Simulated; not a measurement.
Born–Oppenheimer molecular dynamics of CH₅FGe (8 atoms, charge 0, multiplicity 1). It starts at the highest image of a converged band. Of that band: A vibrational analysis at the climbing image gives 2 clearly imaginary modes (1021i, 99i cm⁻¹): a point of higher order. A lower path may pass nearby, or the ends, which weren't checked, may share the extra mode.

These are results of RKS PBE/def2-SVP, not measurements.

```json
{"ensemble": "NVE (velocity Verlet)", "time step": "0.5 fs", "steps asked": "200", "starting velocities drawn for": "300 K", "seed": "2229"}
```

First frame:

```xyz
8
Properties=species:S:1:pos:R:3
Ge 0.209 -0.073 -0.427
F 0.925 0.187 1.516
H 1.605 -0.035 0.473
C -0.881 1.558 -0.697
H -1.952 1.335 -0.862
H -0.770 2.155 0.232
H -0.487 2.161 -1.538
H -0.821 -1.247 -0.230
```

(1) What does the run give?

(2) What happens to the structure?

(3) How do temperature and energy run in time?

Results:

(1) The run went to its last step.

* steps done: 200
* time covered: 100 fs
* mean temperature over the second half: 385 K
* spread of the potential energy over the second half: 7.3 meV per atom
* mean potential energy of the second half above the start: -8.2 meV per atom

The conserved energy stayed within 0.33 meV per atom of its start (net change 0.17 meV per atom), so the integration is sound. A run of 0.1 ps of so small a system gives no equilibrium averages. The orbitals stay closed-shell, which can raise the energy where a bond breaks towards radicals; this wasn't checked here.

(2) Between its relaxed ends the band would form F2–H3 and break Ge1–F2, Ge1–H3. These pairs go: F2–H3 1.26 → 1.00 Å, Ge1–F2 2.09 → 3.01 Å, Ge1–H3 1.66 → 2.81 Å. In the last frame they stand as after the step (other bonds may differ from the relaxed reactants and products). It ends as CH4Ge + FH. Pairs count as bonded within 1.25 times the sum of covalent radii (0.12 Å more for H–H). Another seed would give other details.

(3) 
```
time (fs)  T (K)  potential energy less start (eV)  conserved less start (meV/atom)
        0    300                             0.000                             0.00
        3    194                             0.083                             0.14
        6    173                             0.099                             0.06
        9    114                             0.145                             0.11
       12     93                             0.161                             0.08
       15    135                             0.128                             0.06
       18    193                             0.084                             0.12
       21    338                            -0.029                             0.03
       24    346                            -0.034                             0.13
       27    502                            -0.157                            -0.10
       30    318                            -0.013                             0.19
       33    502                            -0.158                            -0.16
       36    389                            -0.068                             0.16
       39    403                            -0.079                             0.11
       42    505                            -0.160                            -0.12
       45    468                            -0.130                             0.07
       48    456                            -0.120                             0.12
       51    524                            -0.175                            -0.16
       54    496                            -0.153                            -0.11
       57    335                            -0.025                             0.25
       60    501                            -0.158                            -0.26
       63    439                            -0.109                            -0.14
       66    355                            -0.042                             0.15
       69    431                            -0.102                            -0.08
       72    506                            -0.162                            -0.23
       75    357                            -0.043                             0.16
       78    358                            -0.044                             0.06
       81    419                            -0.094                            -0.18
       84    273                             0.022                             0.15
       87    276                             0.020                             0.19
       90    325                            -0.020                            -0.02
       93    347                            -0.036                            -0.02
       96    254                             0.038                             0.33
       99    385                            -0.066                            -0.02
```

Time of the run: 3.6 min on 2 threads of Arm Neoverse V1, with other jobs on the host, peak memory 0.12 GiB.
